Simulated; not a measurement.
A nudged elastic band was laid between two geometries of FGaH$_{4}$SSi (8 atoms, charge 0, multiplicity 1).

Theory: UKS B3LYP-D4/def2-SVP.

```json
{"movable images": "9", "climbing image": "yes", "spring": "5.0 eV/Å²", "optimiser": "quadratic models (default)", "start path": "through a guess of the saddle point", "force threshold": "0.03 eV/Å", "iteration limit": "29", "end points": "relaxed"}
```

Image 0:

```xyz
8
Properties=species:S:1:pos:R:3
F -2.170 -0.067 -0.674
Ga -0.718 0.923 -0.957
Si 0.965 0.060 0.543
S 0.444 -2.037 0.719
H -0.938 2.003 -2.074
H 0.949 0.792 1.847
H 2.353 0.127 0.005
H -0.885 -1.802 0.591
```

Image 10:

```xyz
8
Properties=species:S:1:pos:R:3
F -1.362 -0.551 -1.036
Ga -0.695 1.149 -0.747
Si 1.356 0.907 0.571
S 0.660 -1.454 0.914
H -1.640 2.109 -1.576
H 0.574 1.259 1.838
H 1.508 -2.029 0.029
H -0.402 -1.389 0.008
```

(1) Which bonds break or form, and what moves?

(2) Give the energies along the band, and the barrier.

(3) What is the geometry of the highest image?

The band took 14 iterations and roughly 18 core-minutes.

## Answers

(1) Bonds broken: Si3–H7. Bonds formed: S4–H7.

(2) The run converged. The highest image is number 6 of 0 to 10, 2.32 eV above the first end and 0.81 eV above the last; the last end lies 1.51 eV above the first. Beside the main top the profile has a ripple of under 15 meV (maxima at images 1, 6), which may be a very shallow well or noise. A vibrational analysis at the climbing image gives one clearly imaginary mode, 932i cm⁻¹: a first-order saddle point. The orbitals stay closed-shell, which can raise the energy where a bond breaks towards radicals; this wasn't checked here.

| image | path coordinate (Å) | energy (eV) | Si3–H7 (Å) | S4–H7 (Å) |
| --- | --- | --- | --- | --- |
| 0 | 0.00 | 0.00 | 1.49 | 2.97 |
| 1 | 0.62 | 0.01 | 1.49 | 3.02 |
| 2 | 1.23 | 0.01 | 1.49 | 3.07 |
| 3 | 1.85 | 0.00 | 1.49 | 3.09 |
| 4 | 2.47 | 0.11 | 1.48 | 2.90 |
| 5 | 3.08 | 1.23 | 1.47 | 2.29 |
| 6 | 3.70 | 2.32 | 1.65 | 1.66 |
| 7 | 4.17 | 2.08 | 2.13 | 1.38 |
| 8 | 4.64 | 1.76 | 2.59 | 1.34 |
| 9 | 5.11 | 1.53 | 2.95 | 1.35 |
| 10 | 5.59 | 1.51 | 2.99 | 1.35 |

(3) 
```xyz
8
Properties=species:S:1:pos:R:3:forces:R:3
F -1.469 -0.535 -1.424 0.00 0.00 0.00
Ga -0.774 1.019 -0.872 0.01 0.00 0.01
Si 1.279 0.519 0.283 0.00 0.01 -0.01
S 0.198 -1.596 1.252 -0.01 -0.01 0.01
H -1.629 2.240 -1.367 0.00 0.00 0.00
H 1.277 1.259 1.594 0.00 0.00 0.00
H 1.569 -1.097 0.455 0.00 0.00 0.00
H -0.451 -1.809 0.078 0.00 0.00 0.00
```

Run time: 9 min on 2 threads of Arm Neoverse V2, on a shared host, peak memory 0.34 GiB.
